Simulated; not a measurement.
Someone proposes this structure and relaxes it. C5H10Si (intended: SMILES C#C[Si](C)(C)C), positions of Si2 and C3 exchanged.

```xyz
16

C     -1.2106    -1.0199    -1.0028
Si     0.0210     1.7490    -0.6722
C     -0.0195     0.0085     0.0012
C     -0.5755     0.0431     1.7828
C      1.6412    -0.7180    -0.1002
C      2.7434    -1.2002    -0.1674
H     -2.2251    -0.5755    -0.9406
H     -1.2346    -2.0542    -0.6025
H     -0.8801    -1.0403    -2.0616
H     -0.9940     2.1925    -0.6101
H      0.3513     1.7283    -1.7310
H      0.7287     2.3601    -0.0754
H      0.1323     0.6544     2.3793
H     -1.5903     0.4871     1.8441
H     -0.5997    -0.9913     2.1828
H      3.7114    -1.6237    -0.2265
```
Charge 0, spin multiplicity 1.

Where does a relaxation with PBE0/def2-TZVP, restricted take it?

After 9 energy evaluations the energy has fallen by 236.6 kcal/mol and it settles into the isomer that the exchange set up, SMILES C#CC(C)(C)[SiH3]; bond lengths adjust, but no atom migrates. Against the start: Newly counted as bonds: C1–C3 (1.87 → 1.54 Å), C3–C4 (1.87 → 1.54 Å). The end point (Cs): minimum.

Final geometry:
```xyz
16

C     -1.0330    -0.9437    -0.7845
Si     0.0458     1.6551    -0.6420
C     -0.0491    -0.1171     0.0559
C     -0.5076    -0.0642     1.5203
C      1.2927    -0.6660    -0.0406
C      2.4115    -1.0982    -0.1307
H     -2.0333    -0.5044    -0.7443
H     -1.0939    -1.9650    -0.3976
H     -0.7213    -0.9985    -1.8290
H     -1.3105     2.2679    -0.5667
H      0.4859     1.6216    -2.0602
H      0.9925     2.4696     0.1620
H      0.1827     0.5147     2.1364
H     -1.5001     0.3880     1.5942
H     -0.5621    -1.0749     1.9351
H      3.3998    -1.4851    -0.2083
```

Another start of this set ends 37.3 kcal/mol lower at this level (the intended structure, SMILES C#C[Si](C)(C)C; C3v). Bonds are judged by distance (1.2 times the sum of covalent radii, 1.32 for bridging hydrogen, 1.5 where pieces are held stiffly; atoms across a flat four-ring of two O, N, S or halogen bridges, and doubly bridged s-block atoms, are not joined).
